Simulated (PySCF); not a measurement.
# Core levels of Ta(NH)(OSiH3)3 (SMILES [NH]=[Ta]([O][SiH3])([O][SiH3])[O][SiH3])

Cartesian coordinates in Å; atom numbers follow the order of the lines, from 1:
```xyz
18

Ta   -0.0164   -0.0228    0.0895
N     0.3296   -0.2340    1.8122
H     0.5328   -0.3493    2.7964
O     1.3860   -0.8479   -0.9187
Si    2.8520   -1.6271   -1.0740
H     2.9449   -2.7423   -0.0859
H     3.9623   -0.6585   -0.8334
H     2.9623   -2.1743   -2.4570
O    -0.0909    1.8512   -0.2859
Si    0.0244    3.4821    0.0365
H     0.2193    3.7023    1.5002
H    -1.2294    4.1567   -0.4089
H     1.1850    4.0476   -0.7121
O    -1.6966   -0.8570   -0.2855
Si   -3.0522   -1.7324    0.1359
H    -3.1079   -1.9050    1.6180
H    -2.9944   -3.0707   -0.5213
H    -4.2672   -1.0017   -0.3282
```

Level of theory for the core levels: PBE0/pcSseg-1 (x2c-TZVPall-2c with s functions decontracted on Ta), no solvent, Gaussian nuclear model, structure from PBE0-D3(BJ)/def2-SVP (PySCF 2.14 with density-fitted X2C routines).

Spinor energies are not binding energies: they lack relaxation and carry the functional's self-interaction error, while the splittings of deep shells compare well with spectra.

Q: List the spinor energies −ε of Ta1 between 25 eV and 9 keV with their spin–orbit splittings (2c X2C, spin–orbit coupling included (SNSO)).

A: 
```csv
shell,−ε (eV),splitting (eV)
3s,2672.0,
3p1/2,2441.6,274.39
3p3/2,2167.2,
3d3/2,1779.6,59.43
3d5/2,1720.2,
4s,552.9,
4p1/2,457.5,63.37
4p3/2,394.1,
4d3/2,237.45,11.77
4d5/2,225.68,
4f5/2,29.61,1.95
4f7/2,27.66,
5s,77.40,
5p1/2,49.14,8.69
5p3/2,40.45,
```

Cost: the PySCF run behind this (18 atoms in its input) took 17 min (wall time) on one thread of Arm Neoverse V2, with a peak memory of 2.5 GiB. The host was shared, so the time is rough.
